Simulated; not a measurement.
V3+, configuration [Ar] 3d1.5 4s0.5 (fractional occupations, a model configuration).

Method: scalar-relativistic Kohn-Sham, LDA (Slater exchange, Perdew-Zunger correlation), spin-polarised, spherical densities, point nucleus; open shells are filled with parallel spins first; computed with a radial shooting solver on a logarithmic mesh with Libxc functionals.

Energy parts (eV):
part                      energy
total                 -25714.781
kinetic                25942.232
electron-nucleus      -60506.507
Hartree                 9994.206
exchange-correlation   -1144.712

Orbitals (lengths in bohr, moments of r in powers of bohr):
1s up: occ. 1; eigenvalue (eV) -5389.908; <r^2> 0.005959
1s down: occ. 1; eigenvalue (eV) -5389.867; <r^2> 0.005959
2s up: occ. 1; eigenvalue (eV) -641.1272; <r^2> 0.1130
2s down: occ. 1; eigenvalue (eV) -640.3970; <r^2> 0.1128
2p up: occ. 3; eigenvalue (eV) -542.7130; <r^2> 0.09296
2p down: occ. 3; eigenvalue (eV) -542.1363; <r^2> 0.09276
3s up: occ. 1; eigenvalue (eV) -107.9207; <r^2> 1.000
3s down: occ. 1; eigenvalue (eV) -106.1948; <r^2> 1.002
3p up: occ. 3; eigenvalue (eV) -81.5949; <r^2> 1.134
3p down: occ. 3; eigenvalue (eV) -79.8914; <r^2> 1.137
3d up: occ. 1.5; eigenvalue (eV) -41.2335; <r^2> 1.602
3d down: occ. 0; eigenvalue (eV) -39.5283; <r^2> 1.615
4s up: occ. 0.5; eigenvalue (eV) -29.8671; <r^2> 6.746
4s down: occ. 0; eigenvalue (eV) -28.4244; <r^2> 6.922

The highest occupied level is 4s up at -29.867 eV. The configuration is held as typed, so some empty levels lie below it. Summed over all electrons, <r^2> = 15.39 bohr^2, which gives a Langevin (diamagnetic) susceptibility term of -12.2 x 10^-6 cm^3/mol. The density falls to 0.001 e/bohr^3 at r = 3.29 bohr. Spin moment in Bohr magnetons: 2.

The run behind this needed 0.14 s (wall time) on one thread (processor not recorded).
